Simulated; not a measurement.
Q: Charge is removed step by step from the 4s down level of Zn, starting from [Ar] 3d10 4s(up 1, down 1). Calculated with a radial shooting solver on a logarithmic mesh with Libxc functionals: scalar-relativistic Kohn-Sham, PBE, spin-polarised, spherical densities, finite nucleus; Fermi nuclear charge, rms radius 3.9283 fm. At the starting occupation the eigenvalue is -5.979 eV. Estimate the energy to remove one whole electron from this level, the eigenvalue at the end, and how far E(n) bends from a straight line.

A: Delta-SCF 9.596 eV; final eigenvalue -13.327 eV; the deviation from the straight line is -0.923 eV at 0.5 electron removed, the largest on the grid computed. Slater's transition state (half an electron removed) gives 9.563 eV. Integrating minus the eigenvalue over the occupation (Janak's theorem) gives 9.596 eV. In this scalar-relativistic scheme the density is built from large components alone, so the theorem holds only approximately. The mean slope of the eigenvalue, de/dn, is 7.35 eV per electron. Ionisation energy of Zn in the NIST Atomic Spectra Database: 9.394 eV (measured).

Cost: 5 timed runs behind this took 0.16 to 0.19 s of wall time each (median 0.18 s), on one thread (processor not recorded).
